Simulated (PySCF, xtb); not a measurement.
C₃H₄ClF, SMILES C/C(F)=C\Cl.

xtb with GFN2-xTB at its own geometry gives an orbital gap of 4.60 eV and a dipole moment of 1.10 D.

The structure is a stationary point at PBE-D3(BJ)/def2-SVP.

Question: What does PBE/def2-TZVP in PySCF give? (The exact figures need the calculation; the answer reports its results.)

Answer: gap 4.83 eV (levels -5.85 and -1.02 eV), dipole 0.91 D.
